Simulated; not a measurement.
Reactions of CH₆BFSi, SMILES `BC[SiH2]F`.

Isolated molecules relaxed with PBE0-D4/def2-TZVP; ΔE leaves out vibrations. CCSD(T)/CBS adds triple-zeta CCSD(T) − MP2 to the extrapolated MP2 energy (def2 sets, frozen cores). This one scheme is used for every species. Functionals use def2-TZVPP. B3LYP here is the variant with VWN-RPA as its local correlation; programs differ in this. def2 core potentials past Kr. For Sn outer-core shells are correlated without core-valence functions, which leaves a few kJ/mol of doubt a bond. Scalar relativity is left out up to krypton. One conformer a species, not always the lowest.

| reaction | CCSD(T)/CBS(def2) (kJ/mol) |
| --- | --- |
| `BC[SiH2]F` + `FC[SiH3]` → `BC(F)[SiH3]` + `C[SiH2]F` | ? |
| `BC[SiH2]F` + `[CH3][ZnH]` → `B[CH2][Zn][CH3]` + `F[SiH3]` | -19 |
| `BC[SiH2]F` + `F[SiH](Cl)C#C[SiH2]Cl` → `F[SiH2]C#C[SiH2]Cl` + `BC[SiH](F)Cl` | -7 |
| `BC[SiH2]F` + `COBF` → `COB(F)[SiH2]F` + `BC` | 52 |
| `BC[SiH2]F` + `[OH][SnH2][Cl]` → `[OH][SnH]([Cl])[SiH2]F` + `BC` | 1 |
| `BC[SiH2]F` + `OCO` → `BCOCO` + `F[SiH3]` | 109 |
| `BC[SiH2]F` + `OC(O)O` → `BOC(O)O` + `C[SiH2]F` | -122 |
| `BC[SiH2]F` + H₂O → `BC[SiH2]O` + H–F | ? |
| `BC[SiH2]F` + `NC[SiH3]` → `F[SiH2]NC[SiH3]` + `BC` | ? |
| `BC[SiH2]F` + `C=C(N)O` → `BOC(=C)N` + `C[SiH2]F` | -110 |

Q: Fill in the missing values. (Estimate.)

A: the program gave: `BC[SiH2]F` + `FC[SiH3]` → `BC(F)[SiH3]` + `C[SiH2]F`: -1.5 kJ/mol; `BC[SiH2]F` + H₂O → `BC[SiH2]O` + H–F: +45.1 kJ/mol; `BC[SiH2]F` + `NC[SiH3]` → `F[SiH2]NC[SiH3]` + `BC`: -49.5 kJ/mol.

Largest T1 diagnostic: 0.014, for `BOC(=C)N`.

Wall times of runs on species here (2 to 13 atoms): PBE0-D4/def2-TZVPP single point (26 runs), 0.15 to 5.5 s each on 2 to 4 threads, plus one NVIDIA H100 GPU for one of the runs; PBE0-D4/def2-TZVP vibrational analysis (18 runs), 0.8 s to 4 min each on 2 to 4 threads, plus one NVIDIA H100 GPU for one of the runs. They ran on various AMD EPYC, Arm Neoverse and Intel Xeon processors (where recorded). Some hosts and some GPUs were shared, so the times are rough. The program was a development build.
